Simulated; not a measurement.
Consider the ligand exchange at the Si–C bond: `CCC[SiH2]S` + `C=N` → `C=N[SiH2]S` + `CCC`.

Computed with an electronic-structure code on PBE0-D4/def2-TZVP structures; ΔE is electronic, products minus reactants. CCSD(T)/CBS is the MP2 limit (def2-TZVPP, def2-QZVPP) plus CCSD(T) − MP2 in def2-TZVPP, frozen cores. This one scheme is used for every species. One conformer a species, not always the lowest.

```csv
species,SCS-MP2/def2-TZVPP energy (Eh)
`CCC[SiH2]S`,-806.84540
`C=N`,-94.44217
`C=N[SiH2]S`,-782.44173
`CCC`,-118.86367
```

Task: Work out ΔE.

Result: ΔE = (-782.44173) + (-118.86367) − (-806.84540) − (-94.44217) = -0.01783 Eh = -46.8 kJ/mol. CCSD(T)/CBS gives -42.1 kJ/mol.

Largest T1 diagnostic among the species: 0.013.

The D4 term adds +4.5 kJ/mol with B3LYP and +2.9 kJ/mol with PBE0; it sums over pairs of atoms, weighted by their polarisabilities, and B3LYP, whose exchange is more repulsive, gets the larger term. In def2-TZVPP, CCSD(T) changes the Hartree–Fock value by +16.9 kJ/mol (the triples alone add +1.5 kJ/mol) and MP2 changes it by +13.4 kJ/mol.

B3LYP here is the variant with VWN-RPA as its local correlation; programs differ in this.

Wall times of runs on species here: PBE0-D4/def2-TZVP vibrational analysis (3 runs), 11 s to 1.8 min each. They ran on 2 threads of Intel Xeon Platinum 8488C (where recorded). Some shared hosts; development build.
